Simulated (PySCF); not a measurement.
**A survey of ¹⁹F NMR shifts**

Calculated, not measured (PySCF 2.14.0 with density-fitted response routines): GFN2-xTB geometry, shielding tensors at PBE0/pcSseg-1 (GIAO). A single conformation, fast rotation and ring inversion assumed for equivalent nuclei, no solvent, non-relativistic Hamiltonian.

Shieldings were converted by a linear fit to measured shifts: ¹⁹F (scatter 6.0 ppm rms, 7.0 ppm with the 5 outliers that the fit left out vs CFCl3, solution or neat liquid, with a term for F on sp3 carbon). A few per cent of atoms miss by over 2 rms, more outside the fitted compound classes.

Q: Give the ¹⁹F shifts of `C=C[C@@H](OC(F)F)C(F)F`.

A: 
| compound | environment | δ (ppm) |
| --- | --- | --- |
| [CH2:1]=[CH:2][C@@H:3]([O:4][CH:5]([F:6])[F:7])[CH:8]([F:9])[F:10] | F6: fluorine of a CF2 group | -70.9 |
| [CH2:1]=[CH:2][C@@H:3]([O:4][CH:5]([F:6])[F:7])[CH:8]([F:9])[F:10] | F7: fluorine of a CF2 group | -84.3 |
| [CH2:1]=[CH:2][C@@H:3]([O:4][CH:5]([F:6])[F:7])[CH:8]([F:9])[F:10] | F9: fluorine of a CF2 group | -119.8 |
| [CH2:1]=[CH:2][C@@H:3]([O:4][CH:5]([F:6])[F:7])[CH:8]([F:9])[F:10] | F10: fluorine of a CF2 group | -119.9 |

Q: Order these by ¹⁹F shift, lowest first.
A. O=C=PCCC(F)(F)F
B. CC(C)=C(C#CCF)CCl
C. FC(F)(F)OC1(CCl)CC1
D. O=C(O)C(F)F
E. CC[P@@]1(=O)CC=C(F)C1

A: B (-212.9 ppm, fluorine on an sp3 carbon), D (-126.5 ppm, fluorine of a CF2 group), E (-98.5 ppm, vinylic fluorine), A (-73.3 ppm, fluorine of a CF3 group), C (-55.8 ppm, fluorine of an OCF3 group).

Run times: 6 timed runs behind this (PBE0/pcSseg-1 NMR shielding; inputs of 8 to 20 atoms) took 6.8 to 64 s of wall time each (median 37 s), on one thread of Arm Neoverse V2 or Intel Xeon 6975P-C (where recorded). Some hosts were shared with other jobs.
